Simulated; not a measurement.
Species: the rubidium ion Rb4+. Configuration: [Ar] 3d10 4s2 4p3. All-electron calculation, scalar-relativistic Kohn-Sham, LDA (Slater exchange, Perdew-Zunger correlation), spin-polarised, spherical densities, point nucleus; open shells are filled with parallel spins first (spin-orbit coupling, left out, can overturn this in heavy ions). Program: a radial shooting solver on a logarithmic mesh with Libxc functionals.

Normalised radial functions P(r) = r R(r), r in bohr:

r,3d down
0.001362,0.0000
0.001773,0.0000
0.00229,0.0000
0.002982,0.0000
0.003852,0.0001
0.005016,0.0001
0.006479,0.0003
0.008437,0.0005
0.0109,0.0011
0.01419,0.0024
0.01833,0.0048
0.02387,0.0098
0.03083,0.0194
0.04015,0.0382
0.05228,0.0732
0.06753,0.1327
0.08794,0.2347
0.1136,0.3868
0.1479,0.6060
0.1911,0.8665
0.2488,1.1388
0.3214,1.3321
0.4185,1.3779
0.5406,1.2399
0.7039,0.9476
0.9093,0.6092
1.184,0.3080
1.542,0.1171
1.991,0.0325
2.593,0.0055
3.35,0.0005
4.362,0.0000

3d down: eigenvalue -156.07 eV, 0 radial nodes, <r> = 0.522 bohr, 90 % of the charge inside 0.848 bohr.

Time and hardware: the calculation behind this took 0.21 s on one thread (processor not recorded).
